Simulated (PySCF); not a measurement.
Electronic absorption of C4H5P3

Species: C₄H₅P₃.
Geometry (GFN2-xTB, Å), atoms numbered from 1 in this order:
```
atom  x, y, z in Å
C1     2.1504   -0.1097    0.5271
C2     0.6794   -0.0349    0.1873
P3     0.0771    1.5896   -0.0078
C4    -1.5919    1.4521   -0.4352
P5    -2.6855    0.1365   -0.6859
C6    -1.7432   -1.2824   -0.3908
P7    -0.1009   -1.5880    0.0531
H8     2.7447   -0.1547   -0.3875
H9     2.4696    0.7699    1.0852
H10    2.3744   -1.0020    1.1107
H11   -2.0588    2.4251   -0.5777
H12   -2.3142   -2.2022   -0.5044
```

Theory: TDDFT PBE0/def2-SVPD, vertical, gas phase, core orbitals frozen in the response in PySCF.

```csv
state,E (eV),E (hartree),f,|μ| (D),symmetry,"main configurations (H = HOMO, L = LUMO)"
S1,3.59,0.1319,0.0001,0.06,–,"H-1→L+1 (49%), H-2→L (48%)"
S2,3.60,0.1324,0.013,0.97,A′,H-1→L (98%)
S3,3.71,0.1362,0.0011,0.28,–,"H-1→L+1 (43%), H-2→L (31%), H→L (20%)"
S4,3.74,0.1376,0.0045,0.57,A″,"H→L (44%), H-3→L+1 (29%), H-2→L (19%)"
S5,3.80,0.1396,0.011,0.86,A′,H-2→L+1 (95%)
S6,4.31,0.1584,0.026,1.26,A′,"H→L+1 (66%), H-3→L (30%)"
S7,4.88,0.1795,0.220,3.45,A″,"H-3→L+1 (62%), H→L (29%)"
S8,4.92,0.1809,0.297,3.99,A′,"H-3→L (65%), H→L+1 (26%)"
```

Triplets (Tamm–Dancoff): T1 2.64 eV, H→L+1 (64%), H-3→L (31%); T2 2.98 eV, H-1→L (87%), H-2→L+1 (9%); T3 3.06 eV, H→L (92%).

The lowest singlet comes at 345 nm (346 kJ/mol) in the ultraviolet; it is dark (f under 0.0005); its leading configuration is HOMO-1→LUMO+1 (49%). The most intense listed level is S8 at 4.92 eV (252 nm, f = 0.297), 1.33 eV above S1. It is the last of those listed, so stronger ones may follow. Löwdin shares by element: HOMO (one of a set within 0.03 eV) carbon 36% or more, phosphorus 30% or more (atoms not listed hold the other 34%); LUMO phosphorus 43% or more, carbon 36% or more (atoms not listed hold the other 22%). Weighted by f, the mean energy of these states is 4.82 eV. The oscillator strengths of these states sum to 0.572; summed over the whole spectrum of an exact calculation they would give the number of electrons, 74 (Thomas–Reiche–Kuhn). Of the 8 states listed, 5 reach f = 0.01 and 1 stays under 0.0005. No computed singlet lies in the visible range (380 to 750 nm); the lowest, at 345 nm, stands 0.33 eV above its violet end (3.26 eV); a Tamm–Dancoff triplet lies at 470 nm, without intensity as long as spin–orbit coupling is left out. Symmetry labels in Cs follow from the direction of the transition dipole and are given only for states with f of 0.002 or more. The window holds the lowest 8 singlets.

The TDDFT PBE0/def2-SVPD run behind this (12 atoms in its input) needed 85 s of wall time on one thread (processor not recorded).
